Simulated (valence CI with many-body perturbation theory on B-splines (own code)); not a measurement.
## Level structure of Hs XXVII

Calculated by valence CI with perturbative core correlation (CI+MBPT): four valence electrons over a frozen Dirac-Fock core [Xe] 4f14 5d10, radial functions for each j: 7 s, 7 p, 7 d, 7 f, 4 g, 2 h, with the one-electron correlation potential Σ1, the two-electron term Σ2, the three-electron term Σ3, Breit, model QED; selected CI, second order for the rest, scaled by the run's own slope (own B-spline code, finite nucleus).

The last digits are not significant, and no measured levels were compared; by estimate large intervals hold to a few tenths of a per cent, small ones and those within an open d or f shell to about a per cent. The start configuration was taken from a lighter ion of the sequence.

Levels 1 to 45 of 193, with energies above the lowest level, (5f5/2^3 6s) J=4. "Leading %" is the weight of the configuration and term that name the level; weights of strongly mixed levels are sums over their largest components and can fall short. In the jj column 3d3/2^4 stands for four electrons in 3d with j = 3/2. Lifetimes count E1, E2, E3, M1 and M2 decay at the calculated energies, and are blank where another channel may lead or the interval is too uncertain; long ones can be off by a factor of two.

| No. | Configuration | Term | J | E (cm⁻¹) | Leading % | g | Lifetime | Leading jj |
| --- | --- | --- | --- | --- | --- | --- | --- | --- |
| 1 | 5f3 6s | 5I° | 4 | 0.0 | 70 | 0.666 |  | 5f5/2^3 6s (92 %) |
| 2 | 5f3 6s | 5I° | 5 | 11449 | 41 | 0.944 | 21.0 ms | 5f5/2^3 6s (89 %) |
| 3 | 5f2 6s2 | 3H | 4 | 11773 | 76 | 0.837 | 9.83 ms | 5f5/2^2 6s^2 (93 %) |
| 4 | 5f2 6s2 | 3F | 2 | 25884 | 68 | 0.776 | 642 s | 5f5/2^2 6s^2 (91 %) |
| 5 | 5f3 6s | 5F° | 1 | 26887 | 48 | 0.363 | 1.77 s | 5f5/2^3 6s (91 %) |
| 6 | 5f3 6s | 3D° | 2 | 31720 | 29 | 1.158 | 13.0 ms | 5f5/2^3 6s (91 %) |
| 7 | 5f4 | 5I | 4 | 35617 | 48 | 0.742 | 2.83 ms | 5f5/2^4 (83 %) |
| 8 | 5f3 6s | 5G° | 2 | 41300 | 58 | 0.541 | 35.3 ms | 5f5/2^3 6s (88 %) |
| 9 | 5f3 6s | 5G° | 3 | 48072 | 31 | 1.049 | 2.40 ms | 5f5/2^3 6s (84 %) |
| 10 | 5f3 6s | 5I° | 6 | 49342 | 76 | 1.070 | 438 μs | 5f5/2^2 5f7/2 6s (93 %) |
| 11 | 5f3 6s | 5I° | 5 | 52747 | 50 | 0.949 | 364 μs | 5f5/2^2 5f7/2 6s (87 %) |
| 12 | 5f4 | 3F | 2 | 54704 | 35 | 0.860 | 133 μs | 5f5/2^4 (92 %) |
| 13 | 5f2 6s2 | 3H | 5 | 61459 | 90 | 1.026 | 130 μs | 5f5/2 5f7/2 6s^2 (90 %) |
| 14 | 5f2 6s2 | 3P | 0 | 62234 | 68 |  | 755 μs | 5f5/2^2 6s^2 (83 %) |
| 15 | 5f3 6s | 3G° | 4 | 63490 | 33 | 0.970 | 186 μs | 5f5/2^2 5f7/2 6s (92 %) |
| 16 | 5f3 6s | 5F° | 2 | 66204 | 39 | 1.369 | 387 μs | 5f5/2^2 5f7/2 6s (95 %) |
| 17 | 5f3 6s | 5F° | 3 | 67121 | 51 | 1.099 | 227 μs | 5f5/2^2 5f7/2 6s (96 %) |
| 18 | 5f3 6s | 3I° | 5 | 68900 | 42 | 1.062 | 302 μs | 5f5/2^2 5f7/2 6s (99 %) |
| 19 | 5f3 6s | 5I° | 7 | 69844 | 54 | 1.110 | 3.21 ms | 5f5/2^2 5f7/2 6s (77 %) |
| 20 | 5f2 6s2 | 3F | 3 | 69955 | 95 | 1.082 | 227 μs | 5f5/2 5f7/2 6s^2 (95 %) |
| 21 | 5f2 6s2 | 1G | 4 | 70030 | 41 | 1.066 | 43.1 μs | 5f5/2 5f7/2 6s^2 (95 %) |
| 22 | 5f4 | 5I | 5 | 73206 | 71 | 0.939 | 466 μs | 5f5/2^3 5f7/2 (85 %) |
| 23 | 5f3 6s | 5F° | 1 | 77283 | 31 | 1.008 | 58.0 μs | 5f5/2^2 5f7/2 6s (92 %) |
| 24 | 5f3 6s | 3K° | 6 | 77537 | 57 | 0.934 | 1.95 ms | 5f5/2^2 5f7/2 6s (96 %) |
| 25 | 5f3 6s | 5F° | 4 | 78111 | 41 | 1.147 | 48.1 μs | 5f5/2^2 5f7/2 6s (87 %) |
| 26 | 5f3 6s | 3F° | 2 | 79069 | 27 | 1.120 | 44.1 μs | 5f5/2^2 5f7/2 6s (89 %) |
| 27 | 5f3 6s | 3G° | 3 | 81305 | 43 | 1.013 | 90.2 μs | 5f5/2^2 5f7/2 6s (90 %) |
| 28 | 5f3 6s | 5G° | 4 | 81745 | 58 | 1.111 | 130 μs | 5f5/2^2 5f7/2 6s (91 %) |
| 29 | 5f3 6s | 3K° | 8 | 83422 | 44 | 1.129 | 18.9 ms | 5f5/2^2 5f7/2 6s (79 %) |
| 30 | 5f4 | 5I | 4 | 85361 | 29 | 0.974 | 68.3 μs | 5f5/2^3 5f7/2 (85 %) |
| 31 | 5f3 6s | 5D° | 0 | 86329 | 68 |  | 825 μs | 5f5/2^2 5f7/2 6s (100 %) |
| 32 | 5f2 6s2 | 1I | 6 | 86405 | 31 | 1.045 | 277 μs | 5f5/2 5f7/2 6s^2 (51 %) |
| 33 | 5f3 6s | 5G° | 3 | 87241 | 22 | 1.060 | 49.1 μs | 5f5/2^2 5f7/2 6s (90 %) |
| 34 | 5f4 | 5F | 1 | 87243 | 64 | 0.226 | 77.4 μs | 5f5/2^3 5f7/2 (97 %) |
| 35 | 5f2 6s2 | 3P | 2 | 89170 | 42 | 1.181 | 43.0 μs | 5f5/2 5f7/2 6s^2 (82 %) |
| 36 | 5f4 | 5I | 6 | 90036 | 28 | 1.019 | 679 μs | 5f5/2^3 5f7/2 (51 %) |
| 37 | 5f3 6s | 5D° | 2 | 90774 | 44 | 1.144 | 230 μs | 5f5/2^2 5f7/2 6s (98 %) |
| 38 | 5f3 6s | 3L° | 7 | 91020 | 50 | 0.957 | 8.76 ms | 5f5/2^2 5f7/2 6s (96 %) |
| 39 | 5f3 6s | 5D° | 1 | 92654 | 41 | 1.307 | 152 μs | 5f5/2^2 5f7/2 6s (98 %) |
| 40 | 5f3 6s | 3H° | 6 | 93547 | 40 | 1.148 | 202 μs | 5f5/2^2 5f7/2 6s (88 %) |
| 41 | 5f3 6s | 3H° | 5 | 93560 | 30 | 1.116 | 30.8 μs | 5f5/2^2 5f7/2 6s (82 %) |
| 42 | 5f4 | 3K | 7 | 93705 | 36 | 1.002 | 2.87 ms | 5f5/2^3 5f7/2 (91 %) |
| 43 | 5f4 | 3G | 3 | 93897 | 43 | 0.959 | 246 μs | 5f5/2^3 5f7/2 (96 %) |
| 44 | 5f4 | 5G | 2 | 94473 | 41 | 0.737 | 27.3 μs | 5f5/2^3 5f7/2 (94 %) |
| 45 | 5f4 | 5G | 3 | 96776 | 37 | 1.077 | 76.9 μs | 5f5/2^3 5f7/2 (95 %) |

Where two levels of one J and parity lie close, their mixing, g and order are uncertain.

The ionisation energy to 5f3 4I°_9/2 of the next ion comes out as 660.91 eV. All 193 levels together are meant to be complete up to 277980 cm⁻¹.

The calculation behind this needed 4.9 min (wall time) on one thread of Intel Xeon at 2.3 GHz. The host was shared with other jobs.
